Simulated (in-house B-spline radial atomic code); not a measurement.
RPA and G0W0 on TPSS: U⁶⁺

Configuration [Xe] 4f14 5d10 6s2 6p6, mean-field start TPSS. Computed with a B-spline radial code for spherical atoms: all electrons, scalar-relativistic (spin-free one-electron X2C), finite nucleus, each spin shell either full or empty, empty states to l = 9 with an (l + 1/2)⁻⁴ tail; G0W0 by contour deformation at full frequency.

Without the two-electron picture change, the correlation of inner shells comes somewhat too large for so heavy an element.

Spin-orbit coupling, left out, splits p levels strongly here.

Command:
```bash
python run_gw.py task.json out
```
Settings (radii: box in bohr, nucleus in fm):
```
Z                        92
electrons                86
configuration            [Xe] 4f14 5d10 6s2 6p6
hamiltonian              x2c
method                   tpss,tpss
lmax                     9
rms_radius               5.8571
spin_polarised           False
box_radius               9.29
intervals                66
```

Run time, properties included: 6.8 s on 1 thread of Arm Neoverse N1 (shared host).

Energies (hartree):

| term | value |
| --- | --- |
| mean-field total | -27980.31003 |
| Hartree-Fock functional on these orbitals | -27973.90925 |
| direct second order | -8.9496 |
| second-order exchange | 2.2015 |
| SOSEX correction | 2.0865 |

(1) What is the RPA correlation energy, and what remains with SOSEX?

Quasi-particle levels (eV):

```
level  occupied  mean field  Σx - vxc     Σc  QP weight    G0W0
   6p       yes      -86.35     -5.94      ?          ?       ?
   5f        no      -71.26     12.40  -4.80      0.920  -63.67
```

G0W0 = mean field + (Σx - vxc) + Σc, with Σc (partial-wave tail included) taken at the quasi-particle energy. Only the outer levels were computed. Levels of low weight are left out.

(2) Where does G0W0 put 6p?

Answers

(1) RPA gives -7.9532 hartree (-2.52 eV per electron); RPA + SOSEX gives -5.8667, and the second-order doubles -6.7481 hartree (no singles). RPA lacks exchange-type terms and so overcorrelates at short range.

(2) At -93.18 eV, with Σc = -0.89 eV and a quasi-particle weight of 0.917. The tabulated removal energy is 89 ± 2 eV (NIST, tabulated theory); the calculation leaves out spin-orbit coupling, Breit and QED terms, and what these don't explain is the method's own error.
